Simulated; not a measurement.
Compare A (`CB1CN1`) with its isomer B (`[BH3-]C#[N+]C`).

Program: an electronic-structure code. Geometries: PBE0-D4/def2-TZVP. ΔE: electronic, gas phase. CBS: MP2 limit from def2 TZ/QZ plus the TZ coupled-cluster correction, frozen cores. DFT in def2-TZVPP. B3LYP here is the variant with VWN-RPA as its local correlation; programs differ in this.

Q: Which is lower in electronic energy at CCSD(T)/CBS, and by how much? (Best estimate.)

A: Computed: A, by 21.3 kcal/mol.

Q: Give E(B) − E(A) in kcal/mol with CCSD(T)/def2-SVP, ωB97M-V, PBE0-D4, CCSD(T)/def2-TZVPP, PBE-D4, HF/def2-TZVPP, B3LYP. (Best estimate.)

A: The calculation gave: CCSD(T)/def2-SVP 18.6, ωB97M-V 21.5, PBE0-D4 22.1, CCSD(T)/def2-TZVPP 19.5, PBE-D4 18.3, HF/def2-TZVPP 17.5, B3LYP 16.8. None reverses the order clearly.

Q: Does the order hold for the free energy at 298.15 K (harmonic terms from PBE0-D4)? (Estimate.)

A: the program gave: Yes: G(B) − G(A) = +17.8 kcal/mol. Modes under 60 cm⁻¹, often nearly free rotors, make the harmonic entropy too high.

Largest T1 diagnostic: 0.014.

In def2-TZVPP, CCSD(T) changes the Hartree–Fock value by +2.0 kcal/mol (the triples alone add −0.9 kcal/mol) and MP2 changes it by +3.4 kcal/mol. From PBE to PBE0 (25 % exact exchange), in def2-TZVPP and without D4, E(B) − E(A) moves by +3.8 kcal/mol.

Wall times of runs on species here (10 atoms): PBE0-D4/def2-TZVPP single point (2 runs), 1.4 to 2.8 s each; CCSD(T)/def2-SVP single point (2 runs), 1.8 to 3.4 s each; PBE0-D4/def2-TZVP relaxation (2 runs), 21 to 43 s each; PBE0-D4/def2-TZVP vibrational analysis (2 runs), 62 s to 2 min each. They ran on 2 to 4 threads of Arm Neoverse V1. The hosts were shared, so the times are rough. The program was a development build.
